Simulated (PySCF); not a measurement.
C6H13, doublet, at a GFN2-xTB geometry; PySCF with SVWN5/3-21G.

A correct input:

Input for PySCF:
```python
from pyscf import gto, scf, dft

mol = gto.Mole()
mol.atom = '''
    C    -2.22365079    0.70953404    0.25017021
    C    -1.74987497   -0.60924037   -0.39374897
    C    -0.34165507   -0.54364901   -0.83997967
    C     0.78500871   -1.04060170   -0.02143664
    C     1.96830218   -0.06167243    0.03185635
    C     1.59622970    1.23481547    0.73872037
    H    -1.62679024    0.93337737    1.13064456
    H    -2.12218896    1.53063301   -0.45553397
    H    -3.26743735    0.63117922    0.54592214
    H    -1.87352048   -1.41183918    0.33789918
    H    -2.40379414   -0.81670871   -1.24687253
    H    -0.11717209   -0.05448142   -1.77331812
    H     0.44039954   -1.25577448    0.99342040
    H     1.16351161   -1.98728287   -0.43922555
    H     2.29388972    0.15908079   -0.98682227
    H     2.80203965   -0.53645198    0.55413859
    H     0.77028189    1.71919203    0.22334346
    H     1.29207285    1.03595780    1.76449397
    H     2.44254933    1.91800254    0.75842048
'''
mol.basis = '3-21g'
mol.spin = 1
mol.verbose = 4
mol.build()

mf = dft.UKS(mol)
mf.xc = 'lda,vwn'
mf.kernel()
mf.analyze()
```

It converges to -232.87472 Eh.

Edit:
```diff
 mf.xc = 'lda,vwn'
+mf.disp = 'd3-bj'
 mf.kernel()
```

What happens when this is run?

The dispersion key is misspelt. The program stops before any SCF cycle: `ValueError: Unknown dispersion version d3-bj.`.

Edit:
```diff
 mol.basis = '3-21g'
-mol.spin = 1
 mol.build()
```

What happens when this is run?

spin was left out for an open shell. The program stops before any SCF cycle: `RuntimeError: Electron number 49 and spin 0 are not consistent`.

Edit:
```diff
 mf.xc = 'lda,vwn'
+mf.max_cycle = 4
 mf.kernel()
```

Predict the outcome of the edited job.

max_cycle is too small for the SCF. The run doesn't converge: `SCF not converged.`.
